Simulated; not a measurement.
Consider the silylene formation by 1,1-elimination: `Cl[SiH2]/C=C\[Si](Cl)(Cl)Cl` → `C=C[Si](Cl)(Cl)Cl` + `[SiH]Cl`.

Isolated molecules relaxed with PBE0-D4/def2-TZVP; ΔE leaves out vibrations. CCSD(T)/CBS is the MP2 limit (def2-TZVPP, def2-QZVPP) plus CCSD(T) − MP2 in def2-TZVPP, frozen cores. This one scheme is used for every species. Each species was taken in one conformer, which may not be the lowest.

```json
{"species": "`Cl[SiH2]/C=C\\[Si](Cl)(Cl)Cl`", "CCSD/def2-SVP energy (Eh)": "-2494.35985"}
{"species": "`C=C[Si](Cl)(Cl)Cl`", "CCSD/def2-SVP energy (Eh)": "-1745.28480"}
{"species": "`[SiH]Cl`", "CCSD/def2-SVP energy (Eh)": "-749.01082"}
```

(1) Work out ΔE.

Largest T1 diagnostic among the species: 0.013.

Answers

(1) ΔE = (-1745.28480) + (-749.01082) − (-2494.35985) = 0.06423 Eh = +40.3 kcal/mol. CCSD(T)/CBS gives +44.5 kcal/mol.

The D4 term adds +6.1 kcal/mol with B3LYP and +3.5 kcal/mol with PBE0; it sums over pairs of atoms, weighted by their polarisabilities, and B3LYP, whose exchange is more repulsive, gets the larger term. At CCSD(T), def2-SVP lies −3.4 kcal/mol from the extrapolated value and def2-TZVPP −1.4 kcal/mol. From BLYP to BHLYP (50 % exact exchange), in def2-TZVPP and without D4, ΔE moves by +7.9 kcal/mol.

B3LYP here is the variant with VWN-RPA as its local correlation; programs differ in this.

Wall-clock times of runs on species here (3 to 12 atoms): CCSD(T)/def2-SVP single point (3 runs), 0.55 to 4.8 s each on 2 to 4 threads, plus one NVIDIA H100 GPU for one of the runs; PBE0-D4/def2-TZVP vibrational analysis (2 runs), 11 s to 2.8 min each on 2 to 4 threads. The processor was Arm Neoverse V2 (where recorded). Some hosts and some GPUs were shared with other jobs. The program was a development build.
